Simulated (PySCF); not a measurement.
# anions inside Si20H20: computed trends

4 gas-phase species were relaxed and their properties computed with ωB97X-D3(BJ)/def2-SVPD // B3LYP-D3(BJ)/def2-SVP (PySCF). The level after // gave the geometry. Delta-SCF ions had no search for a lower state. 

Orbital energies are measured against the vacuum level. The detachment energy is E(N − 1) − E(N) at the parent's geometry.

A: [Cl@Si20H20]- (41 atoms, charge -1, multiplicity 1)
B: [F@Si20H20]- (41 atoms, charge -1, multiplicity 1)
C: [Br@Si20H20]- (41 atoms, charge -1, multiplicity 1)
D: [H@Si20H20]- (41 atoms, charge -1, multiplicity 1)

```json
[
 {"species": "A", "HOMO (eV)": "-6.16", "vertical detachment energy (Delta-SCF) (eV)": "5.84"},
 {"species": "B", "HOMO (eV)": "-6.16", "vertical detachment energy (Delta-SCF) (eV)": "5.83"},
 {"species": "C", "HOMO (eV)": "-6.17", "vertical detachment energy (Delta-SCF) (eV)": "5.84"},
 {"species": "D", "HOMO (eV)": "-5.06", "vertical detachment energy (Delta-SCF) (eV)": "3.99"}
]
```

The HOMO runs from -6.17 eV (C) to -5.06 eV (D), a spread of 1.11 eV. The vertical detachment energy (Delta-SCF) runs from 3.99 eV (D) to 5.84 eV (C), a spread of 1.85 eV. The vertical detachment energy (Delta-SCF) plus ε(HOMO) averages -0.51 eV, a measure of how far orbital energies of this functional are from removal energies.

Limits: lone species in the gas phase, one start for each with no search for lower structures at the DFT level, no frequency check at the DFT level, no zero-point, thermal or spin–orbit terms unless named.

Codes: PySCF.
